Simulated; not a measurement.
Species: the tin ion Sn+. Configuration: [Kr] 4d9 5s2 5p1 4f1 (not the ground configuration). All-electron calculation, Dirac Kohn-Sham, PBEsol, spin-unpolarised, spherical densities, finite nucleus; open shells fill j = l - 1/2 first; Fermi nuclear charge, rms radius 4.6519 fm. Program: a radial shooting solver on a logarithmic mesh with Libxc functionals.

Normalised radial functions P(r) = r R(r) (large component), r in bohr:

```
   r/bohr * 5p3/2, o 4f5/2 (the largest magnitude, 0.687, reaches the edge; | marks zero, & curves that meet)
 0.001381                             &
 0.002249                             &
 0.003664                             &
 0.005921                             &
 0.009646                             o*
  0.01559                             o*
  0.02539                             o  *
  0.04104                             o    *
  0.06686                             o     *
   0.1089                             o  *
    0.176                        *    o
   0.2867                     *       o
   0.4634                             |o   *
   0.7549                             |o           *
     1.22                      *      | o
    1.987  *                          |   o
    3.237        *                    |      o
    5.232                        *    |           o
    8.523                             *             o
    13.77                             *     o
    22.44                             &
```

5p3/2 (empty): eigenvalue -15.730 eV, 3 radial nodes at r = 0.130, 0.398, 1.08 bohr, <r> = 2.58 bohr, 90 % of the charge inside 3.78 bohr. 4f5/2: eigenvalue -2.485 eV, 0 radial nodes, <r> = 8.12 bohr, 90 % of the charge inside 12.0 bohr.

The run behind this needed 0.16 s of wall time on one thread of Intel Xeon Platinum 8488C. The host was shared with other jobs, which can slow a run.
